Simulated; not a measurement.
Results of a calculation; reference values are marked as such.
Sg10+, 96 electrons, occupied as [Rn] 5f10. Code: a radial shooting solver on a logarithmic mesh with Libxc functionals. Model: scalar-relativistic Kohn-Sham, SCAN, spin-polarised, spherical densities, finite nucleus; open shells are filled with parallel spins first (spin-orbit coupling, left out, can overturn this in heavy ions); meta-GGA in the generalised Kohn-Sham scheme; Fermi nuclear charge, rms radius 5.97 fm (estimated from 0.836 A^(1/3) + 0.57 fm).

Normalised radial functions P(r) = r R(r), r in bohr:

r	6p down
0.0009808	0.0049
0.001133	0.0061
0.001308	0.0075
0.001523	0.0095
0.001759	0.0118
0.002031	0.0147
0.002346	0.0183
0.002709	0.0227
0.003129	0.0280
0.003642	0.0350
0.004207	0.0430
0.004858	0.0526
0.00561	0.0641
0.006479	0.0777
0.007543	0.0943
0.008711	0.1124
0.01006	0.1325
0.01162	0.1541
0.01342	0.1765
0.01562	0.1993
0.01804	0.2180
0.02083	0.2310
0.02406	0.2348
0.02779	0.2253
0.03235	0.1965
0.03736	0.1481
0.04315	0.0781
0.04983	-0.0111
0.05755	-0.1116
0.06646	-0.2095
0.07737	-0.2889
0.08936	-0.3184
0.1032	-0.2840
0.1192	-0.1774
0.1376	-0.0089
0.1602	0.1975
0.1851	0.3630
0.2137	0.4382
0.2468	0.3778
0.285	0.1766
0.3318	-0.1377
0.3832	-0.4329
0.4426	-0.6112
0.5111	-0.5910
0.5903	-0.3556
0.6872	0.0659
0.7936	0.5195
0.9166	0.8899
1.059	1.0954
1.222	1.1056
1.412	0.9474
1.644	0.6835
1.898	0.4286
2.192	0.2272
2.532	0.1002
2.924	0.0360
3.404	0.0095
3.931	0.0021
4.54	0.0003

6p down: eigenvalue -184.45 eV, 4 radial nodes at r = 0.0490, 0.139, 0.312, 0.673 bohr, <r> = 1.21 bohr, 90 % of the charge inside 1.69 bohr.

Empty levels of this run are not shown, since the potential may be unsettled where no density lies.

Cost: the run behind this needed 0.32 s of wall time on one thread (processor not recorded).
